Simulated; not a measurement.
Reactions of `CC([SiH3])=S`.

Calculated with an electronic-structure code (gas phase, PBE0-D4/def2-TZVP geometries, no zero-point term in ΔE). CCSD(T)/CBS is the MP2 limit (def2-TZVPP, def2-QZVPP) plus CCSD(T) − MP2 in def2-TZVPP, frozen cores. This one scheme is used for every species. DFT in def2-TZVPP. Elements past krypton have def2 core potentials. For Br, In outer-core shells are correlated without core-valence functions, which leaves a few kJ/mol of doubt a bond. Scalar relativity is left out up to krypton. One conformer a species, not always the lowest. Close contacts that the SMILES don't draw, and that count in the energies: S···B 2.24 Å in `CBC(C)=S`.

```
                                                                    reaction  PBE-D4 (kJ/mol)  ωB97X-V (kJ/mol)  CCSD/CBS(def2) (kJ/mol)
                                   `CC([SiH3])=S` + `BC` → `CBC(C)=S` + SiH₄              -62               -42                      -36
                           `CC([SiH3])=S` + `C=CCS` → `C=CCS[SiH3]` + `CC=S`              -68               -69                      -68
                                 `CC([SiH3])=S` + `C=C` → `C=CC(C)=S` + SiH₄              -11                -9                       -2
`CC([SiH3])=S` + `[NH2][Al]([OH])[SH]` → `C[NH][Al]([OH])[SH]` + `[SiH3]C=S`               67                63                       64
     `CC([SiH3])=S` + `N[SiH]1C[SiH2]1` → `N[Si@@H]1C[Si@H]1[SiH3]` + `CC=S`              -32               -22                      -21
                         `CC([SiH3])=S` + `CB(C)O` → `CB(C)O[SiH3]` + `CC=S`              -72               -90                      -92
          `CC([SiH3])=S` + `[NH2][InH][OH]` → `[OH][InH][NH][SiH3]` + `CC=S`              -55               -68                      -70
   `CC([SiH3])=S` + `O[SiH](Br)O[SiH3]` → `[SiH3]O[SiH](Br)O[SiH3]` + `CC=S`              -95              -113                     -116
      `CC([SiH3])=S` + `[OH][In]([F])[F]` → `[F][In]([F])[O][SiH3]` + `CC=S`              -82              -104                     -109
        `CC([SiH3])=S` + `F[SiH2]B[SiH3]` → `C[SiH](F)B[SiH3]` + `[SiH3]C=S`              -21               -25                      -28
```

(1) Give the CCSD(T)/CBS values in the same order. (Estimate.)

Largest T1 diagnostic: 0.018, for `CBC(C)=S`.

## Answers

(1) Computed: -41, -68, -4, 65, -22, -88, -68, -112, -104, -27 kJ/mol.

Wall times of runs on species here (5 to 14 atoms): PBE-D4/def2-TZVPP single point (24 runs), 0.6 to 6 s each on 2 to 4 threads, plus one NVIDIA H100 GPU for one of the runs; CCSD(T)/def2-QZVPP single point (4 runs), 6 to 12 s each on 2 threads, plus one NVIDIA H100 GPU for 3 of the runs; PBE0-D4/def2-TZVP relaxation (24 runs), 2 s to 5 min each on 2 to 4 threads, plus one NVIDIA H100 GPU for one of the runs; PBE0-D4/def2-TZVP vibrational analysis (21 runs), 9 s to 10 min each on 2 to 4 threads. They ran on various AMD EPYC, Arm Neoverse and Intel Xeon processors (where recorded). Some hosts and some GPUs were shared with other jobs. The program was a development build.
